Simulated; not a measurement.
C3H4Se2, SMILES `C=CC(=[Se])[SeH]`, 9 atoms. The species carries charge 0 and has multiplicity 1. Correlated methods include outer-core shells of Se, which these sets cover unevenly. Scalar relativity is left out up to krypton. All runs use 4 threads of a server CPU on a shared host. Correlated methods freeze the cores.

Problem. Give the basis size and wall time and peak host memory of each of these runs. direct RPA on PBE orbitals/def2-TZVPP energy; RKS PBE0-D4/def2-TZVP frequencies; RKS ωB97M-V/def2-SVP energy; RHF-CCSD(T)/def2-SVP energy; RKS ωB97M-V/def2-QZVPP energy; RKS PBE0-D4/def2-TZVP relaxation (9 steps); RHF-MP2/def2-QZVPP energy; RKS PBE0-D4/def2-SVP energy; RKS PBE0-D4/def2-TZVPP energy; RKS PBE0-D4/def2-QZVPP energy; RKS r2SCAN-D4/def2-TZVPP energy and forces; RKS BHLYP-D4/def2-TZVPP energy. (Best estimate.)

Solution. Computed: Other jobs shared the machine, so times are rough.

```
                                level                   job  functions  wall time  peak host memory (GiB)
                 RKS PBE0-D4/def2-SVP                energy        126      2.1 s                    0.35
               RKS PBE0-D4/def2-TZVPP                energy        245      4.6 s                    0.92
              RKS BHLYP-D4/def2-TZVPP                energy        245      5.5 s                    0.99
direct RPA on PBE orbitals/def2-TZVPP                energy        245        6 s                    0.72
             RKS r2SCAN-D4/def2-TZVPP     energy and forces        245        6 s                    0.42
                 RKS ωB97M-V/def2-SVP                energy        126        6 s                    0.49
               RKS PBE0-D4/def2-QZVPP                energy        469       14 s                     2.3
                 RHF-CCSD(T)/def2-SVP                energy        126       17 s                     0.8
               RKS ωB97M-V/def2-QZVPP                energy        469       28 s                     2.6
                   RHF-MP2/def2-QZVPP                energy        469       48 s                     3.2
                RKS PBE0-D4/def2-TZVP  relaxation (9 steps)        213       55 s                    0.77
                RKS PBE0-D4/def2-TZVP           frequencies        213    3.8 min                    0.79
```

Wall times of runs on this molecule (9 atoms): PBE0-D4/def2-SVP single point, 2.1 s; r2SCAN-D4/def2-TZVPP single point, 6 s; B97M-V/def2-TZVPP single point, 10 s; CCSD(T)/def2-SVP single point, 17 s; MP2/def2-QZVPP single point, 48 s; CCSD(T)/def2-TZVPP single point, 4.1 min. They ran on 4 threads of Intel Xeon Platinum 8259CL. The machines were shared, so the times are rough. The program was a development build.
